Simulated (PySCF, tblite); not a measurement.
Isomers of C7H7OPS, one GFN2-xTB conformer each. Single-point energies are computed at PBE0/pcSseg-1 (PySCF, gas phase, no added dispersion term), electronic only.

```
         SMILES  GFN2-xTB relative energy (kJ/mol)
C#Cc1pc(C)oc1SC                               86.6
  CSc1cccpc1C=O                                4.6
CSc1ccc(C=O)pc1                                0.0
C#Cc1sc(C)pc1OC                              109.6
```

Conformers: `[CH:1]#[C:2][c:3]1[p:4][c:5]([CH3:6])[o:7][c:8]1[S:9][CH3:10]` with O7–C8–S9–C10 -7°; `[CH3:1][S:2][c:3]1[cH:4][cH:5][cH:6][p:7][c:8]1[CH:9]=[O:10]` with C1–S2–C3–C4 -2°, P7–C8–C9–O10 0°; `[CH3:1][S:2][c:3]1[cH:4][cH:5][c:6]([CH:7]=[O:8])[p:9][cH:10]1` with C1–S2–C3–C4 -1°, C5–C6–C7–O8 180°; `[CH:1]#[C:2][c:3]1[s:4][c:5]([CH3:6])[p:7][c:8]1[O:9][CH3:10]` with P7–C8–O9–C10 -1°.

Task: What does PBE0/pcSseg-1 give for the same structures?

Result: 
| SMILES | PBE0/pcSseg-1 E (Eh) | PBE0/pcSseg-1 (kJ/mol) | GFN2-xTB (kJ/mol) | point group |
| --- | --- | --- | --- | --- |
| CSc1ccc(C=O)pc1 | -1084.96134 | 0.0 | 0.0 | – |
| CSc1cccpc1C=O | -1084.95480 | 17.2 | 4.6 | near Cs |
| C#Cc1pc(C)oc1SC | -1084.89026 | 186.6 | 86.6 | near Cs |
| C#Cc1sc(C)pc1OC | -1084.88314 | 205.3 | 109.6 | Cs |

Both levels put the same isomer lowest; measured from each level's own lowest isomer, the values differ by up to 100.0 kJ/mol (C#Cc1pc(C)oc1SC: 86.6 against 186.6). As drawn, the lowest has a C=O bond, which the highest lacks; the highest has a C≡C bond, which the lowest lacks.

Task: Which frontier levels, dipoles and rotational constants go with these structures?

Result: 
| SMILES | HOMO (eV, PBE0/pcSseg-1) | LUMO (eV) | dipole (D) | A, B, C (MHz) |
| --- | --- | --- | --- | --- |
| CSc1ccc(C=O)pc1 | -6.74 | -2.42 | 5.83 | 2970, 513.1, 438.7 |
| CSc1cccpc1C=O | -6.76 | -2.51 | 5.87 | 1441, 850.3, 536.7 |
| C#Cc1pc(C)oc1SC | -5.97 | -0.92 | 3.16 | 1150, 982.5, 533.9 |
| C#Cc1sc(C)pc1OC | -6.22 | -1.63 | 1.28 | 1291, 962.7, 555.3 |

Task: What happens when harmonic zero-point energies from GFN2-xTB frequencies are added?

Result: 
| SMILES | ZPE (kJ/mol) | electronic (kJ/mol) | with ZPE (kJ/mol) |
| --- | --- | --- | --- |
| CSc1ccc(C=O)pc1 | 310.2 | 0.0 | 0.0 |
| CSc1cccpc1C=O | 310.4 | 17.2 | 17.5 |
| C#Cc1pc(C)oc1SC | 306.0 | 186.6 | 182.4 |
| C#Cc1sc(C)pc1OC | 306.4 | 205.3 | 201.6 |

The zero-point energies span 4.4 kJ/mol. The order is unchanged.

Wall-clock times with 17 atoms in the input, where recorded: PBE0/pcSseg-1 NMR shielding in PySCF (4 runs), 46 to 94 s each. They ran on one thread of various Arm Neoverse and Intel Xeon processors (where recorded). Each time covers all that its run computed. Some hosts were shared with other jobs.
